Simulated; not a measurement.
Reaction (formal exchange of groups at a V–O bond): `[NH]=[V]([NH2])([OH])[F]` + `FC(F)(F)F` → `[NH]=[V]([NH2])([F])[F]` + `OC(F)(F)F`

Gas-phase electronic energies from the program, PBE0-D4/def2-TZVP geometries. CCSD(T)/CBS is the MP2 limit (def2-TZVPP, def2-QZVPP) plus CCSD(T) − MP2 in def2-TZVPP, frozen cores. Functionals use def2-TZVPP. B3LYP here is the variant with VWN-RPA as its local correlation; programs differ in this. For V outer-core shells are correlated without core-valence functions, which leaves a few kJ/mol of doubt a bond. Scalar relativity is left out up to krypton. Each species was taken in one conformer, which may not be the lowest.

(1) Is it downhill or uphill in electronic energy at CCSD(T)/CBS, and by how much? (Best estimate.)

(2) What do these levels give: BLYP-D4, B97M-V, B3LYP, r2SCANh, CCSD/def2-SVP, CCSD(T)/def2-SVP? (Estimate.)

Largest T1 diagnostic among the species: 0.030, so the coupled-cluster value is less sure than usual.

Answers

(1) The calculation gave: Downhill: ΔE = -0.36 eV.

(2) The calculation gave: BLYP-D4 -0.43, B97M-V -0.42, B3LYP -0.43, r2SCANh -0.42, CCSD/def2-SVP -0.45, CCSD(T)/def2-SVP -0.42 eV.

Leaving LDA and LC-ωPBE aside and taking each functional with its dispersion term where it has one, the values, not all of them listed here, spread over 0.04 eV, from ωB97X-V to PBE-QIDH. LDA lies +0.03 eV from PBE without D4. At CCSD(T), def2-SVP lies −0.06 eV from the extrapolated value and def2-TZVPP −0.01 eV. In def2-TZVPP, CCSD(T) changes the Hartree–Fock value by +0.06 eV (the triples alone add +0.03 eV) and MP2 changes it by +0.06 eV.

Wall-clock times of runs on species here (5 to 9 atoms): BLYP-D4/def2-TZVPP single point (4 runs), 1.4 s to 2.4 min each; wB97X-V/def2-TZVPP single point (4 runs), 4.1 to 9.5 s each; PBE0-D4/def2-TZVP relaxation (4 runs), 15 to 27 s each; CCSD(T)/def2-TZVPP single point (4 runs), 16 s to 4.8 min each. They ran on 2 to 4 threads of Arm Neoverse V2 (where recorded). Some hosts were shared, and the program was a development build.
